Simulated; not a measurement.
Reaction (formal exchange of groups at the Al–S bond): `CC(C)[S][Al]([CH3])[CH3]` + `BC` → `[BH2][Al]([CH3])[CH3]` + `CSC(C)C`

Program: an electronic-structure code. Geometries: PBE0-D4/def2-TZVP. ΔE: electronic, gas phase. CCSD(T)/CBS is the MP2 limit (def2-TZVPP, def2-QZVPP) plus CCSD(T) − MP2 in def2-TZVPP, frozen cores. This one scheme is used for every species. Functionals use def2-TZVPP. Each species was taken in one conformer, which may not be the lowest.

```
           level  ΔE (eV)
       r2SCAN-D4     2.22
            PBE0     2.11
     HF/def2-SVP     2.23
CCSD(T)/def2-SVP     2.19
```

Problem. What does CCSD(T)/CBS give? (Estimate.)

Solution. Computed: +2.16 eV. The listed levels differ from it by 0.06, -0.05, 0.07, 0.03 eV.

Largest T1 diagnostic among the species: 0.010.

Leaving LDA and LC-ωPBE aside and taking each functional with its dispersion term where it has one, the values, not all of them listed here, spread over 0.17 eV, from revPBE-D4 to B97M-V. LDA lies +0.07 eV from PBE without D4. At CCSD(T), def2-SVP lies +0.04 eV from the extrapolated value and def2-TZVPP −0.01 eV. The D4 term adds +0.04 eV with B3LYP and +0.03 eV with PBE0; it sums over pairs of atoms, weighted by their polarisabilities, and B3LYP, whose exchange is more repulsive, gets the larger term.

B3LYP here is the variant with VWN-RPA as its local correlation; programs differ in this.

CCSD(T)/CBS has its own doubt, a few kJ/mol and more with outer-core shells, so smaller differences from it don't rank the levels.

Wall times of runs on species here (7 to 20 atoms): revPBE-D4/def2-TZVPP single point (4 runs), 1.2 to 3 s each on 2 to 4 threads, plus one NVIDIA H100 GPU for one of the runs; CCSD(T)/def2-TZVPP single point (4 runs), 7 s to 17 min each on 2 to 4 threads, plus one NVIDIA H100 GPU for one of the runs. They ran on Arm Neoverse V1 or Arm Neoverse V2 (where recorded). Some hosts and some GPUs were shared, so the times are rough. The program was a development build.
